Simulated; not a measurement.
Bh I, 107 electrons, occupied as [Rn] 5f13 6d5 7s2 7p1 (not the ground configuration).

All-electron calculation, scalar-relativistic Kohn-Sham, PBE, spin-polarised, spherical densities, point nucleus; open shells are filled with parallel spins first (spin-orbit coupling, left out, can overturn this in heavy ions). Program: a radial shooting solver on a logarithmic mesh with Libxc functionals.

Energy parts (hartree):
| part | energy |
|---|---|
| total | -41567.8843 |
| kinetic | 53655.3980 |
| electron-nucleus | -109567.3481 |
| Hartree | 14970.0065 |
| exchange-correlation | -625.9407 |

Orbitals (lengths in bohr, moments of r in powers of bohr; r(max) is where P^2 peaks; r(90%) holds 90 % of the orbital's charge):
\begin{tabular}{lrrrrrr}
orbital & occ. & eigenvalue (hartree) & r(90%) & r(max) & <1/r> & <r^2> \\ \hline
1s up & 1 & -6276.978 & 0.0201 & 0.005884 & 169.8 & 0.0001632 \\
1s down & 1 & -6276.978 & 0.0201 & 0.005884 & 169.8 & 0.0001632 \\
2s up & 1 & -1250.075 & 0.0704 & 0.03729 & 39.96 & 0.002392 \\
2s down & 1 & -1250.070 & 0.0704 & 0.03729 & 39.96 & 0.002391 \\
2p up & 3 & -963.4386 & 0.0725 & 0.03390 & 29.46 & 0.002397 \\
2p down & 3 & -963.4336 & 0.0725 & 0.03390 & 29.46 & 0.002397 \\
3s up & 1 & -330.6477 & 0.171 & 0.1073 & 14.35 & 0.01549 \\
3s down & 1 & -330.6379 & 0.171 & 0.1073 & 14.35 & 0.01549 \\
3p up & 3 & -253.7555 & 0.187 & 0.1147 & 11.50 & 0.01808 \\
3p down & 3 & -253.7449 & 0.187 & 0.1147 & 11.50 & 0.01808 \\
3d up & 5 & -203.5347 & 0.177 & 0.09468 & 10.43 & 0.01533 \\
3d down & 5 & -203.5241 & 0.177 & 0.09468 & 10.43 & 0.01533 \\
4s up & 1 & -92.05030 & 0.355 & 0.2378 & 6.273 & 0.06954 \\
4s down & 1 & -92.04099 & 0.355 & 0.2379 & 6.273 & 0.06955 \\
4p up & 3 & -67.17401 & 0.397 & 0.2632 & 5.191 & 0.08631 \\
4p down & 3 & -67.16621 & 0.397 & 0.2632 & 5.191 & 0.08630 \\
4d up & 5 & -48.03857 & 0.419 & 0.2657 & 4.661 & 0.09307 \\
4d down & 5 & -48.02944 & 0.419 & 0.2657 & 4.662 & 0.09306 \\
4f up & 7 & -29.59708 & 0.415 & 0.2251 & 4.313 & 0.08546 \\
4f down & 7 & -29.58522 & 0.415 & 0.2251 & 4.313 & 0.08544 \\
5s up & 1 & -22.88533 & 0.696 & 0.4776 & 2.943 & 0.2739 \\
5s down & 1 & -22.85345 & 0.696 & 0.4775 & 2.944 & 0.2738 \\
5p up & 3 & -14.74420 & 0.806 & 0.5429 & 2.436 & 0.3632 \\
5p down & 3 & -14.70857 & 0.806 & 0.5428 & 2.436 & 0.3631 \\
5d up & 5 & -7.93510 & 0.934 & 0.5996 & 2.069 & 0.4746 \\
5d down & 5 & -7.89754 & 0.934 & 0.5995 & 2.070 & 0.4739 \\
6s up & 1 & -3.90907 & 1.47 & 0.9679 & 1.299 & 1.208 \\
6s down & 1 & -3.84430 & 1.46 & 0.9654 & 1.307 & 1.195 \\
6p up & 3 & -1.85921 & 1.88 & 1.179 & 0.9956 & 1.925 \\
6p down & 3 & -1.76223 & 1.86 & 1.171 & 1.006 & 1.897 \\
5f up & 7 & -1.67498 & 1.25 & 0.6825 & 1.595 & 0.7872 \\
5f down & 6 & -1.62653 & 1.24 & 0.6819 & 1.602 & 0.7757 \\
7s up & 1 & -0.38283 & 3.87 & 2.307 & 0.4766 & 7.987 \\
6d up & 5 & -0.33145 & 3.02 & 1.593 & 0.6482 & 4.582 \\
7s down & 1 & -0.28776 & 4.11 & 2.356 & 0.4545 & 8.819 \\
6d down & 0 & -0.21666 & 3.18 & 1.585 & 0.6366 & 4.968 \\
7p up & 1 & -0.09364 & 6.47 & 3.395 & 0.2964 & 20.93 \\
\end{tabular}

The highest occupied level is 7p up at -2.548 eV. The configuration is held as typed, so some empty levels lie below it. Summed over all electrons, <r^2> = 95.25 bohr^2, which gives a Langevin (diamagnetic) susceptibility term of -75.4 x 10^-6 cm^3/mol. The density falls to 0.001 e/bohr^3 at r = 4.91 bohr.

The run behind this took 0.48 s of wall time on one thread (processor not recorded).
